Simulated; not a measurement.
Reactions of C2H8FNSi, SMILES `CN([SiH3])CF`.

Isolated molecules relaxed with PBE0-D4/def2-TZVP; ΔE leaves out vibrations. CCSD(T)/CBS is the MP2 limit (def2-TZVPP, def2-QZVPP) plus CCSD(T) − MP2 in def2-TZVPP, frozen cores. This one scheme is used for every species. DFT in def2-TZVPP. B3LYP here is the variant with VWN-RPA as its local correlation; programs differ in this. Triplets are unrestricted, without spin–orbit coupling. Elements past krypton have def2 core potentials. For In outer-core shells are correlated without core-valence functions, which leaves a few kJ/mol of doubt a bond. Each species was taken in one conformer, which may not be the lowest.

```json
{"reaction": "`CN([SiH3])CF` → `[CH2]` (triplet) + `FCN[SiH3]`", "B3LYP-D4 (eV)": "4.16", "MP2/CBS(def2) (eV)": "4.33"}
{"reaction": "`CN([SiH3])CF` + `O=CO` → `O=COCF` + `CN[SiH3]`", "B3LYP-D4 (eV)": "0.35", "MP2/CBS(def2) (eV)": "0.39"}
{"reaction": "`CN([SiH3])CF` + `CS[SiH2]O` → `CS[SiH2]O[SiH3]` + `CNCF`", "B3LYP-D4 (eV)": "-0.69", "MP2/CBS(def2) (eV)": "-0.65"}
{"reaction": "`CN([SiH3])CF` + `OC(O)(O)O` → `OC(O)(O)O[SiH3]` + `CNCF`", "B3LYP-D4 (eV)": "-0.43", "MP2/CBS(def2) (eV)": "-0.41"}
{"reaction": "`CN([SiH3])CF` → `CNCF` + `[SiH2]`", "B3LYP-D4 (eV)": "2.82", "MP2/CBS(def2) (eV)": "3.10"}
{"reaction": "`CN([SiH3])CF` → `[CH]F` + `CN[SiH3]`", "B3LYP-D4 (eV)": "3.94", "MP2/CBS(def2) (eV)": "4.21"}
{"reaction": "`CN([SiH3])CF` + `[CH3][In]([NH2])[Cl]` → `C[NH][In]([CH3])[Cl]` + `FCN[SiH3]`", "B3LYP-D4 (eV)": "0.14", "MP2/CBS(def2) (eV)": "0.16"}
```

**Question.** Give the CCSD(T)/CBS values in the same order. (Estimate.)

**Answer.** Computed: 4.21, 0.35, -0.66, -0.42, 2.86, 3.92, 0.14 eV.

Largest T1 diagnostic: 0.018, for `[CH]F`.

Wall-clock times of runs on species here (3 to 13 atoms): PBE0-D4/def2-TZVPP single point (15 runs), 0.25 to 7.5 s each on 2 to 4 threads, plus one NVIDIA H100 GPU for one of the runs; PBE0-D4/def2-TZVP vibrational analysis (10 runs), 0.9 s to 3 min each on 2 to 4 threads. They ran on various AMD EPYC and Arm Neoverse processors (where recorded). Some hosts and some GPUs were shared, and the program was a development build.
